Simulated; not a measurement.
Trial structure: [TeCl2]+, multiplicity 4.

```xyz
3

Te     0.0405    -0.0073     1.0482
Cl     1.0742     1.3306    -0.5170
Cl    -1.1147    -1.3233    -0.5312
```
Charge +1, spin multiplicity 4.

Q: Does this structure survive relaxation with PBE0/def2-TZVP with def2 ECPs, unrestricted as run, and what comes out?

A: After 12 energy evaluations the energy has fallen by 35.4 kcal/mol and it ends as a complex of ClTe + Cl (closest contact Te1···Cl3 3.2 Å, total charge +1). Against the intended bonding: No longer counted as bonds: Te1–Cl3 (2.36 → 3.23 Å). The end point (Cs): minimum.

Final geometry:
```xyz
3

Te     0.2575     0.2423     1.3009
Cl     1.0824     1.3376    -0.4626
Cl    -1.3399    -1.5799    -0.8383
```

At this level the state lies 58.5 kcal/mol above the end found at multiplicity 2. At the end point <S²> = 3.76. Spin–orbit coupling is left out, which matters for heavy atoms. Which piece holds the charge and spin is not read from the run. Bonds are judged by distance (1.2 times the sum of covalent radii, 1.32 for bridging hydrogen, 1.5 where pieces are held stiffly; atoms across a flat four-ring of two O, N, S or halogen bridges, and doubly bridged s-block atoms, are not joined).
